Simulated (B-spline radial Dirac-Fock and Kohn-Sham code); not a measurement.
## Ra⁶⁸⁺: scattering cross sections and density moments

System: radium as Ra⁶⁸⁺ in the configuration [Ar] 3d2.

The run's input, task.json:

```json
{"items": [{
  "Z": 88,
  "q": 68,
  "cfg": [[1, 0, 2], [2, 0, 2], [2, 1, 6], [3, 0, 2], [3, 1, 6], [3, 2, 2]],
  "A": 226,
  "rrms": 5.7211,
  "do": ["scatter"],
  "s": [0.0, 0.08, 0.1, 0.13, 0.16, 0.19, 0.24, 0.29, 0.36, 0.44, 0.54, 0.67, 0.82, 1.01, 1.25, 1.54, 1.89, 2.33, 2.87, 3.53, 4.34, 5.35, 6.58],
  "pz": [0, 0.1, 0.2, 0.3, 0.4, 0.5, 0.6, 0.8, 1.0, 1.2, 1.4, 1.6, 1.8, 2.0, 2.5, 3.0, 4.0, 5.0, 7.0, 10.0, 15.0, 20.0, 30.0, 40.0, 60.0, 100.0],
  "hv_scatter": [1000, 8047.8, 10000, 17479.3, 30000, 50000, 100000, 1000000]
}]}
```

Launch: `python xray_run.py task.json out`

The computed values come from a radial finite-basis atomic code: Dirac-Fock orbitals of the configuration average with a finite nucleus.

```
Sum of ⟨r⟩                          : 1.944 bohr
Sum of ⟨r²⟩                         : 0.2807 bohr²
Sum of ⟨1/r⟩                        : 526.65 per bohr
Langevin diamagnetic susceptibility : -0.222 × 10⁻⁶ cm³/mol
Lamb shielding (α²/3)Σ⟨1/r⟩         : 9348 ppm
```

Coherent scattering is the Thomson cross section weighted by f₀², without anomalous dispersion; incoherent scattering is Klein-Nishina weighted by S. The Lamb formula is the non-relativistic shielding expression. Electron correlation is left out. A dash stands where the photon energy is too low for the impulse approximation behind that column.

```csv
hν (keV),coherent (b),incoherent (b),incoherent per electron (b)
1,265.9,–,–
8.0478,254.9,–,–
10,249.2,–,–
17.4793,219.9,–,–
30,163.4,–,–
50,99.07,4.062,0.203
100,41.79,5.788,0.289
1000,0.7873,4.065,0.203
```

Incoherent scattering overtakes coherent scattering between 100 and 1000 keV.
